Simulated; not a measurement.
Onium cations: B3LYP-D4/6-31G single points on relaxed structures, gas phase. The structures are stationary points that may keep the symmetry of their start.

```csv
species,atoms,state,geometry,HOMO (eV),LUMO (eV),gap (eV),point group (within 0.1 Å)
N-butylpyridinium (C9H14N⁺),24,singlet,PBE-D4/def2-SVP,-12.14,-6.51,5.63,Cs
tris(4-fluorophenyl)sulfonium (C18H12F3S⁺),34,singlet,PBE-D4/def2-SVP,-10.48,-4.86,5.63,C3
(4-phenylthiophenyl)diphenylsulfonium (C24H19S2⁺),45,singlet,PBE-D4/def2-SVP,-8.87,-4.39,4.48,C1
```

The gap (eV) runs from 4.48 ((4-phenylthiophenyl)diphenylsulfonium) to 5.63 (N-butylpyridinium).

Cost: 9 of the runs behind this took 2.9 s to 2.1 min of wall time each (median 15 s), on 2 to 8 threads of AMD EPYC 7R13 or Arm Neoverse V1, plus one NVIDIA H100 GPU for 3 of the runs. Shared hosts and GPUs; development build.
